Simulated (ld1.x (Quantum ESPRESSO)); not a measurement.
## Scattering properties, ultrasoft potential for Cd (Z = 48)

ld1.x (Quantum ESPRESSO) 7.5 input, shortened:

```
&input
   title='Cd', zed=48., rel=1, dft='PBE', iswitch=3,
   config='[Kr] 4d10 5s2 5p0'
 /
 &inputp
   pseudotype=3, tm=.true., lloc=-1, rcloc=2.60,
   nlcc=.true.,
   which_augfun='PSQ', rmatch_augfun_nc=.true.
 /
6
5S  1  0   2.00   0.00  2.00  2.70  0.0
5S  1  0   0.00   3.00  2.00  2.70  0.0
5P  2  1   0.00   0.00  2.90  3.40  0.0
5P  2  1   0.00   2.15  2.90  3.40  0.0
4D  3  2  10.00   0.00  1.55  1.70  0.0
4D  3  2   0.00   1.90  1.55  1.70  0.0
 &test
   configts(1)='4d10 5s2 5p0'
 /
```

The phase is arctan(r·u′/u) with u = r·R(r), unwrapped; energies in Ry, scanned from -3 to 5 Ry. A pole is an energy at which the radial function vanishes at the test radius. The pseudo phase is shifted by a multiple of π to meet the all-electron one at the reference energy, and phase errors are pseudo minus all-electron; the curves can meet again beyond the range given. Levels narrower than the energy grid can be missing from the lists of poles.

Question: For each channel, where are the poles, and over which energies does the pseudopotential scatter like the atom?

Answer:

```csv
channel,radius (bohr),reference energy (Ry),"poles, all-electron","poles, pseudo",unbroken range about the reference energy with phases within 0.05 rad,phase error 1 Ry above the reference energy (rad)
s,3.71,-0.42,"-0.02, 3.61","-0.02, 3.61",the whole range,-0.001
p,3.71,-0.09,"0.69, 4.50","0.69, 4.16",below 4.5,-0.001
d,3.71,-0.86,"-0.84, 2.00","-0.84, 2.00",the whole range,+0.000
```

Phases in the p channel:

| E (Ry) | all-electron | pseudo |
| --- | --- | --- |
| -3.00 | 1.408 | 1.408 |
| -2.52 | 1.392 | 1.391 |
| -2.04 | 1.369 | 1.368 |
| -1.56 | 1.333 | 1.333 |
| -1.08 | 1.270 | 1.269 |
| -0.60 | 1.107 | 1.106 |
| -0.12 | -0.019 | -0.019 |
| 0.36 | -1.407 | -1.408 |
| 0.84 | -1.617 | -1.618 |
| 1.32 | -1.743 | -1.744 |
| 1.80 | -1.945 | -1.946 |
| 2.28 | -2.925 | -2.927 |
| 2.76 | -4.305 | -4.314 |
| 3.24 | -4.545 | -4.557 |
| 3.72 | -4.635 | -4.652 |
| 4.20 | -4.687 | -4.718 |
| 4.68 | -4.726 | -4.796 |

Time and hardware: the calculation behind this took 2.1 s (wall time) on one thread (processor not recorded).
